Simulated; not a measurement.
Reactions of AlBH4, SMILES `[BH2][AlH2]`.

Isolated molecules relaxed with PBE0-D4/def2-TZVP; ΔE leaves out vibrations. CCSD(T)/CBS is the MP2 limit (def2-TZVPP, def2-QZVPP) plus CCSD(T) − MP2 in def2-TZVPP, frozen cores. Small cases extrapolate CCSD(T) itself. Double bonds are as drawn, so ΔE can hold a change between cis and trans. Functionals use def2-TZVPP. Open shells (•) are unrestricted, without spin–orbit coupling. Spin–orbit coupling would lower the free atoms: a little for Al, B. Bonds to Ga are less sure, by a few kJ/mol each and by 10 to 20 or more in all where they break to atoms, as the def2 sets lack core-valence functions. Scalar relativity is left out up to krypton. One conformer a species, not always the lowest. Close contacts that the SMILES don't draw, and that count in the energies: Cl···B 2.15 Å in `BC(F)Cl`.

```
                                                                        reaction  CCSD(T)/CBS(def2) (kJ/mol)
                       `[BH2][AlH2]` + `N=C[SiH3]` → `N=[C]([AlH2])[SiH3]` + BH₃                           ?
                                   `[BH2][AlH2]` + `FCCl` → `BC(F)Cl` + `[AlH3]`                         -38
                             `[BH2][AlH2]` + `C/C=C/S` → `C/C=C\[S][AlH2]` + BH₃                        -145
           `[BH2][AlH2]` + `C[SiH2][SiH](C)Cl` → `C[SiH]([AlH2])Cl` + `B[SiH2]C`                          -1
`[BH2][AlH2]` + `[OH][Ga]([Cl])[O][SiH3]` → `B[O][Ga]([Cl])[O][SiH3]` + `[AlH3]`                           ?
                          `[BH2][AlH2]` + `C1=COCC1` → `[AlH2][CH]1C=COC1` + BH₃                           ?
                                        `[BH2][AlH2]` + CH₃SH → `BSC` + `[AlH3]`                        -137
                                                 `[BH2][AlH2]` → Al• + B• + 4 H•                        1569
                       `[BH2][AlH2]` + `O[SiH](S)Cl` → `BO[SiH](S)Cl` + `[AlH3]`                        -160
                       `[BH2][AlH2]` + `C=CC(=C)Cl` → `B/C=C(\Cl)C=C` + `[AlH3]`                         -56
```

Q: Fill in the missing values. (An estimate is asked.)

A: the program gave: `[BH2][AlH2]` + `N=C[SiH3]` → `N=[C]([AlH2])[SiH3]` + BH₃: -19.1 kJ/mol; `[BH2][AlH2]` + `[OH][Ga]([Cl])[O][SiH3]` → `B[O][Ga]([Cl])[O][SiH3]` + `[AlH3]`: -161.0 kJ/mol; `[BH2][AlH2]` + `C1=COCC1` → `[AlH2][CH]1C=COC1` + BH₃: -24.1 kJ/mol.

Largest T1 diagnostic: 0.018, for Al•.

Extrapolated directly: `[BH2][AlH2]` → Al• + B• + 4 H•.

Wall times of runs on species here (4 to 14 atoms): PBE0-D4/def2-TZVPP single point (22 runs), 0.35 to 6.5 s each on 2 to 4 threads, plus one NVIDIA H100 GPU for 2 of the runs; MP2/def2-QZVPP single point (17 runs), 3.1 to 37 s each on 2 to 4 threads, plus one NVIDIA H100 GPU for 3 of the runs; PBE0-D4/def2-TZVP relaxation (21 runs), 1.1 to 48 s each on 2 to 4 threads, plus one NVIDIA H100 GPU for 3 of the runs; PBE0-D4/def2-TZVP vibrational analysis (16 runs), 3.5 s to 3.6 min each on 2 to 4 threads, plus one NVIDIA H100 GPU for one of the runs. They ran on various AMD EPYC, Arm Neoverse and Intel Xeon processors (where recorded). Some hosts and some GPUs were shared, and the program was a development build.
